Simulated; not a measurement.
Results of a calculation; reference values are marked as such.
Ionisation ladder of germanium, from Ge20+ to Ge29+. Each ion is in the ground configuration listed by NIST, and IE = E(next ion) - E(this ion). Level of theory: Dirac Kohn-Sham, PBE, spin-unpolarised, spherical densities, finite nucleus; open shells fill j = l - 1/2 first; Fermi nuclear charge, rms radius 4.0742 fm (a radial shooting solver on a logarithmic mesh with Libxc functionals).

[
 {"species": "Ge20+", "configuration": "[Ne] 3s2", "E (hartree)": "-1867.31845", "IE, Delta-SCF (eV)": "838.83", "-e(HOMO) (eV)": "817.57", "HOMO": "3s1/2", "<r> HOMO (bohr)": "0.518", "IE, NIST (eV)": "837", "kind": "semi-emp.", "error (eV)": "+1.7"},
 {"species": "Ge21+", "configuration": "[Ne] 3s1", "E (hartree)": "-1836.49193", "IE, Delta-SCF (eV)": "881.54", "-e(HOMO) (eV)": "860.09", "HOMO": "3s1/2", "<r> HOMO (bohr)": "0.512", "IE, NIST (eV)": "880.44", "kind": "semi-emp.", "error (eV)": "+1.1"},
 {"species": "Ge22+", "configuration": "[Ne]", "E (hartree)": "-1804.09591", "IE, Delta-SCF (eV)": "2181.5", "-e(HOMO) (eV)": "2118.5", "HOMO": "2p3/2", "<r> HOMO (bohr)": "0.181", "IE, NIST (eV)": "2178.2", "kind": "exp.", "error (eV)": "+3.3"},
 {"species": "Ge23+", "configuration": "[He] 2s2 2p5", "E (hartree)": "-1723.92677", "IE, Delta-SCF (eV)": "2309.2", "-e(HOMO) (eV)": "2244.9", "HOMO": "2p3/2", "<r> HOMO (bohr)": "0.178", "IE, NIST (eV)": "2304", "kind": "semi-emp.", "error (eV)": "+5.2"},
 {"species": "Ge24+", "configuration": "[He] 2s2 2p4", "E (hartree)": "-1639.06664", "IE, Delta-SCF (eV)": "2439.1", "-e(HOMO) (eV)": "2373.8", "HOMO": "2p3/2", "<r> HOMO (bohr)": "0.175", "IE, NIST (eV)": "2439", "kind": "semi-emp.", "error (eV)": "+0.1"},
 {"species": "Ge25+", "configuration": "[He] 2s2 2p3", "E (hartree)": "-1549.43033", "IE, Delta-SCF (eV)": "2571.2", "-e(HOMO) (eV)": "2504.8", "HOMO": "2p3/2", "<r> HOMO (bohr)": "0.173", "IE, NIST (eV)": "2575", "kind": "semi-emp.", "error (eV)": "-3.8"},
 {"species": "Ge26+", "configuration": "[He] 2s2 2p2", "E (hartree)": "-1454.94035", "IE, Delta-SCF (eV)": "2744.1", "-e(HOMO) (eV)": "2675.7", "HOMO": "2p1/2", "<r> HOMO (bohr)": "0.167", "IE, NIST (eV)": "2737", "kind": "semi-emp.", "error (eV)": "+7.0"},
 {"species": "Ge27+", "configuration": "[He] 2s2 2p1", "E (hartree)": "-1354.09520", "IE, Delta-SCF (eV)": "2881.9", "-e(HOMO) (eV)": "2812.8", "HOMO": "2p1/2", "<r> HOMO (bohr)": "0.165", "IE, NIST (eV)": "2882", "kind": "semi-emp.", "error (eV)": "0.0"},
 {"species": "Ge28+", "configuration": "[He] 2s2", "E (hartree)": "-1248.18684", "IE, Delta-SCF (eV)": "3080.3", "-e(HOMO) (eV)": "3023.2", "HOMO": "2s1/2", "<r> HOMO (bohr)": "0.193", "IE, NIST (eV)": "3074", "kind": "semi-emp.", "error (eV)": "+6.3"},
 {"species": "Ge29+", "configuration": "[He] 2s1", "E (hartree)": "-1134.98956", "IE, Delta-SCF (eV)": "3191.2", "-e(HOMO) (eV)": "3136.7", "HOMO": "2s1/2", "<r> HOMO (bohr)": "0.191", "IE, NIST (eV)": "3194.3", "kind": "theory", "error (eV)": "-3.1"}
]

Reference values: NIST Atomic Spectra Database (exp. = measured, semi-emp. = semi-empirical, theory = theoretical value adopted there). Errors are taken from the NIST values before rounding. The ionisation energy per charge of the ion left behind rises most, in proportion, at Ge22+ ([Ne]), from 40.070 to 94.848 eV. Against the entries that are not theoretical the mean signed error is +0.1 % and the largest +0.3 %. Spin polarisation and multiplet splitting are left out, so open shells lie too high by an amount that depends on their filling.

Beside tabulated values, note that spin-unpolarised runs miss the spin-polarisation part of the exchange energy of open shells.

Run times: 11 timed runs behind this took 0.04 to 5.3 s of wall time each (median 0.05 s), on one thread (processor not recorded).
